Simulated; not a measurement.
The input:
Input:
```yaml
crystal:
  periodic: [false, false, false]
  atoms:
    - {symbol: C, position_ang: [0.00264829, -0.06828774, -0.33519194]}
    - {symbol: C, position_ang: [-0.00792577, 0.20437077, 1.00315867]}
    - {symbol: F, position_ang: [1.10369101, -0.18963354, -1.05085347]}
    - {symbol: F, position_ang: [-1.08703009, -0.23997814, -1.05790539]}
    - {symbol: N, position_ang: [-0.01689762, 0.43571527, 2.13871848]}
basis:
  gaussian:
    orbitals: 6-31+G_.json
hamiltonian:
  xc: b3lyp
magnetization: {spin_polarized: true, initial_magnetization: 1}
```
The basis file holds 6-31+G* in the JSON format of the Basis Set Exchange.

Q: What does this run give for the number of basis functions, <S^2>, total energy?

A: 
```json
{
 "number_of_basis_functions": "95",
 "<S^2>": "0.764",
 "total_energy": "-330.5649 Eh"
}
```
